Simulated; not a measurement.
Series BMe2X: PBE-D4/def2-TZVP single points on relaxed structures, gas phase. Binding counts from free atoms in the multiplicity of their measured ground term, without zero-point energy. The structures are stationary points that may keep the symmetry of their start. Remarks come from the PBE and PBE0 runs and from stability tests at other levels; not every state was tested. HOMO above LUMO (over both spins), or a gap under 0.08 eV within one spin, warns that the state may not be the lowest or that an electron is smeared out.

(1) Estimate the order by vertical triplet (eV), lowest first.
A. BMe2(CCH) (C4H7B) (singlet)
B. BMe2(CH2SiH3) (C3H11BSi) (singlet)
C. BMe2(iPr) (C5H13B) (singlet)

(1) A (3.98), C (4.99), B (5.38).

In full:

| species | atoms | state | geometry | HOMO (eV) | LUMO (eV) | gap (eV) | vertical IE (eV) | vertical triplet (eV) | binding per atom (eV) | point group (within 0.1 Å) | remarks |
| --- | --- | --- | --- | --- | --- | --- | --- | --- | --- | --- | --- |
| BMe2(CCH) (C4H7B) | 12 | singlet | PBE0-D4/def2-SVP | -6.52 | -2.38 | 4.14 | 9.61 | 3.98 | 4.44 | C2 | – |
| BMe2(CH2SiH3) (C3H11BSi) | 16 | singlet | PBE0-D4/def2-SVP | -7.10 | -1.41 | 5.69 | 9.92 | 5.38 | 3.87 | C1 | gap within one spin near zero (+1 doublet), gap within one spin near zero (triplet) |
| BMe2(iPr) (C5H13B) | 19 | singlet | PBE-D4/def2-SVP | -6.48 | -1.28 | 5.20 | 9.38 | 4.99 | 4.14 | C1 | – |

The gap (eV) runs from 4.14 (BMe2(CCH)) to 5.69 (BMe2(CH2SiH3)). The vertical IE (eV) runs from 9.38 (BMe2(iPr)) to 9.92 (BMe2(CH2SiH3)). The vertical triplet (eV) runs from 3.98 (BMe2(CCH)) to 5.38 (BMe2(CH2SiH3)).

Wall-clock times, where recorded: PBE0-D4/def2-TZVP single point (3 runs, 12 to 19 atoms), 3.2 to 4.4 s each on 2 to 4 threads; PBE-D4/def2-TZVP single point (9 runs, 12 to 19 atoms), 1.6 to 13 s each on 2 to 4 threads; PBE-D4/def2-SVP relaxation (19 atoms), 7.5 s on 4 threads; PBE0-D4/def2-SVP relaxation (2 runs, 12 to 16 atoms), 8 to 64 s each on 2 to 4 threads. They ran on AMD EPYC 7R13 or Arm Neoverse V1. Each time covers all that its run computed. The hosts were shared, and the program was a development build.
